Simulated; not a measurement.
Mulliken charges of `O[Si@H]1[SbH][C@@H]1Cl` from PBE/def2-TZVPP (PBE0-D4/def2-TZVP geometry).

| atom | x (Å) | y (Å) | z (Å) | charge (e) |
| --- | --- | --- | --- | --- |
| O1 | -0.091 | 0.895 | 1.981 | -0.340 |
| Si2 | 0.396 | 0.442 | 0.481 | 0.272 |
| Sb3 | 0.807 | -1.971 | -0.045 | 0.223 |
| C4 | -0.792 | -0.457 | -0.608 | -0.236 |
| Cl5 | -1.063 | -0.045 | -2.291 | -0.124 |
| H6 | -0.495 | 1.760 | 2.079 | 0.185 |
| H7 | 1.199 | 1.472 | -0.217 | -0.060 |
| H8 | 1.841 | -1.340 | -1.253 | -0.071 |
| H9 | -1.713 | -0.804 | -0.144 | 0.152 |

Question: By hand: the dipole of these point charges (1 e Å = 4.8032 D).

Answer: Σ q r = (0.083, -0.300, 0.340) e Å, of length 0.461 e Å = 2.21 D.

Question: How does the dipole of the full density compare? (An estimate is asked.)

Answer: the program gave: (-0.053, 0.194, 0.294) e Å, 1.71 D; the point charges give 1.29 times that, at 77° from its direction.

Point charges leave out the atoms' own dipoles, such as those of lone pairs, and Mulliken's split depends on the basis, so the two needn't agree.

Wall-clock times of runs on this molecule (9 atoms): PBE0-D4/def2-TZVPP single point, 3.6 s; PBE0-D4/def2-TZVP relaxation, 45 s; PBE0-D4/def2-TZVP vibrational analysis, 2.5 min. They ran on 4 threads (processor not recorded). The program was a development build.
